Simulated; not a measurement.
Reactions of `BC(C)=S`.

Isolated molecules relaxed with PBE0-D4/def2-TZVP; ΔE leaves out vibrations. CCSD(T)/CBS is the MP2 limit (def2-TZVPP, def2-QZVPP) plus CCSD(T) − MP2 in def2-TZVPP, frozen cores. This one scheme is used for every species. DFT in def2-TZVPP. For As, Ga, Na outer-core shells are correlated without core-valence functions, which leaves a few kJ/mol of doubt a bond. Scalar relativity is left out up to krypton. One conformer a species, not always the lowest. Close contacts that the SMILES don't draw, and that count in the energies: S···B 2.13 Å in `BC(C)=S`; S···B 2.24 Å in `CBC(C)=S`; S···B 2.17 Å in `BC=S`; H···Al 2.01 Å in `B[CH](B)[AlH2]`.

| reaction | CCSD/CBS(def2) (eV) | HF/CBS(def2) (eV) | ωB97X-V (eV) |
| --- | --- | --- | --- |
| `BC(C)=S` + `BSBC` → `BSB` + `CBC(C)=S` | 0.10 | 0.05 | 0.13 |
| `BC(C)=S` + `[Na][SH]` → `C[S][Na]` + `BC=S` | 0.79 | 0.82 | 0.82 |
| `BC(C)=S` + `CC(O)[SiH3]` → `BOC(C)[SiH3]` + `CC=S` | -1.22 | -1.50 | -1.16 |
| `BC(C)=S` + NH₃ → `CC(N)=S` + BH₃ | 0.22 | -0.21 | 0.15 |
| `BC(C)=S` + `B[CH2][AlH2]` → `B[CH](B)[AlH2]` + `CC=S` | -0.24 | -0.20 | -0.19 |
| `BC(C)=S` + `[SH][GaH][Cl]` → `B[S][GaH][Cl]` + `CC=S` | -0.54 | -0.72 | -0.47 |
| `BC(C)=S` + `NC(=O)S` → `BNC(=O)S` + `CC=S` | -0.97 | -1.22 | -0.90 |
| `BC(C)=S` + `OCCO[SiH3]` → `BOCCO` + `CC([SiH3])=S` | -0.10 | -0.19 | -0.05 |
| `BC(C)=S` + `N[AsH2]` → `B[AsH]N` + `CC=S` | 0.14 | 0.01 | 0.25 |
| `BC(C)=S` + `CCC(O)O` → `BC(O)CC` + `CC(O)=S` | -0.02 | -0.01 | -0.11 |

(1) Give the CCSD(T)/CBS values in the same order. (Estimate.)

Largest T1 diagnostic: 0.021, for `BC=S`.

Results:

(1) The calculation gave: 0.11, 0.79, -1.17, 0.30, -0.23, -0.50, -0.92, -0.08, 0.19, -0.03 eV.

Wall-clock times of runs on species here (3 to 14 atoms): PBE0-D4/def2-TZVPP single point (27 runs), 0.45 to 7 s each; PBE0-D4/def2-TZVP vibrational analysis (21 runs), 3.5 s to 3.8 min each. They ran on 2 to 4 threads of various AMD EPYC, Arm Neoverse and Intel Xeon processors (where recorded). Some hosts were shared, and the program was a development build.
